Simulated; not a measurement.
Reactions of C3H6F2, SMILES `CC(F)CF`.

Computed with an electronic-structure code on PBE0-D4/def2-TZVP structures; ΔE is electronic, products minus reactants. CBS: MP2 limit from def2 TZ/QZ plus the TZ coupled-cluster correction, frozen cores. This one scheme is used for every species, atoms too. Functionals use def2-TZVPP. B3LYP here is the variant with VWN-RPA as its local correlation; programs differ in this. No spin–orbit coupling; open shells (•) take unrestricted orbitals. Spin–orbit coupling would lower the free atoms: a little for Cl, F. Elements past krypton have def2 core potentials. Bonds to I are less sure, by a few kJ/mol each and by 10 to 20 or more in all where they break to atoms, as the def2 sets lack core-valence functions. Each species was taken in one conformer, which may not be the lowest.

```tsv
reaction	CCSD(T)/CBS(def2) (kcal/mol)
`CC(F)CF` → `[CH2]C(F)CF`• + H•	111.8
`CC(F)CF` + H–F → `CC(F)F` + fluoromethane	?
`CC(F)CF` + `F[Si](S)(Cl)Cl` → `CS[Si](F)(Cl)Cl` + `FCCF`	?
`CC(F)CF` + H• → `[CH2]C(F)CF`• + H₂	1.7
`CC(F)CF` + `N[SiH2][SiH3]` → `FCN[SiH2][SiH3]` + `CCF`	3.3
`CC(F)CF` + `BNC` → `BN(C)CF` + `CCF`	2.9
`CC(F)CF` → `[CH2]C(C)F`• + F•	116.8
`CC(F)CF` + Cl• → `[CH2]C(F)CF`• + HCl	?
`CC(F)CF` + H₂O → `CC(F)CO` + H–F	-1.7
`CC(F)CF` + HI → `FCC(F)I` + CH₄	3.1
```

(1) Fill in the missing values. (An estimate is asked.)

Largest T1 diagnostic: 0.012, for `BNC`.

## Answers

(1) Computed: `CC(F)CF` + H–F → `CC(F)F` + fluoromethane: +5.6 kcal/mol; `CC(F)CF` + `F[Si](S)(Cl)Cl` → `CS[Si](F)(Cl)Cl` + `FCCF`: +6.2 kcal/mol; `CC(F)CF` + Cl• → `[CH2]C(F)CF`• + HCl: +4.1 kcal/mol.

Wall-clock times of runs on species here (2 to 13 atoms): PBE0-D4/def2-TZVPP single point (21 runs), 0.05 to 7.5 s each; PBE0-D4/def2-TZVP vibrational analysis (17 runs), 0.15 s to 2.9 min each. They ran on 2 to 4 threads of various AMD EPYC and Arm Neoverse processors (where recorded). Some hosts were shared with other jobs. The program was a development build.
